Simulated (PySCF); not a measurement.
Identify the unknown among the candidates.

All candidates are C6H12O.

- Rotational structure: rotational constants A, B, C: 5.928, 1.301, 1.179 GHz [GFN2-xTB]
- UV, first state: lowest singlet excitation: 6.54 eV (190 nm, f = 0.020) [TDDFT wB97X-D/def2-SVPD]
- Dipole: 1.12 D [wB97X-D/def2-SVPD]
- UV, strongest line: among the 8 lowest singlet transitions: S3 at 6.94 eV (179 nm, f = 0.166) [TDDFT wB97X-D/def2-SVPD]
- Triplet: lowest triplet excitation (Tamm–Dancoff): 4.49 eV [TDA wB97X-D/def2-SVPD]
- Polarisability: 79.2 au [wB97X-D/def2-SVPD]

The electronic properties come from PySCF, for the isolated species, density fitting. Levels stand in brackets. Geometry: GFN2-xTB, one conformer, isolated molecule.

Problem. Which candidate is it?
A. `C1CCCOCC1`
B. `OCC1CCCC1`
C. `C/C=C/OC(C)C`

Solution. C. It is `C/C=C/OC(C)C`. Numbering: `[CH3:1]/[CH:2]=[CH:3]/[O:4][CH:5]([CH3:6])[CH3:7]`. Its formula, C6H12O, gives 1 degree of unsaturation: 0 rings and 1 π bond in the structure found. The optimised geometry has point group C1 and is an asymmetric top.

The others, at the same levels:
- `OCC1CCCC1` fails: its computed lowest singlet excitation is 7.18 eV (173 nm, f = 0.005) (against 6.54 eV), lowest triplet excitation (Tamm–Dancoff) is 6.95 eV (against 4.49 eV) and strongest line among the 8 lowest singlet transitions is S5 at 8.80 eV (141 nm, f = 0.042) (against S3 at 6.94 eV).
- `C1CCCOCC1` fails: its computed lowest singlet excitation is 7.36 eV (168 nm, f = 0.017) (against 6.54 eV), lowest triplet excitation (Tamm–Dancoff) is 7.25 eV (against 4.49 eV) and strongest line among the 8 lowest singlet transitions is S3 at 8.12 eV (153 nm, f = 0.045) (against S3 at 6.94 eV).

Each candidate is one conformer, not necessarily the lowest. Dipoles, sizes and rotational constants follow the conformer. The torsions of the flexible species, by atom-mapped SMILES:
- `[CH3:1]/[CH:2]=[CH:3]/[O:4][CH:5]([CH3:6])[CH3:7]`: C2–C3–O4–C5 0°, C3–O4–C5–C6 159°

The conformers of `OCC1CCCC1` aren't listed.

Run times: 3 timed runs behind this (TDDFT wB97X-D/def2-SVPD; inputs of 19 atoms) took 53 to 64 s of wall time each, on one thread (processor not recorded).
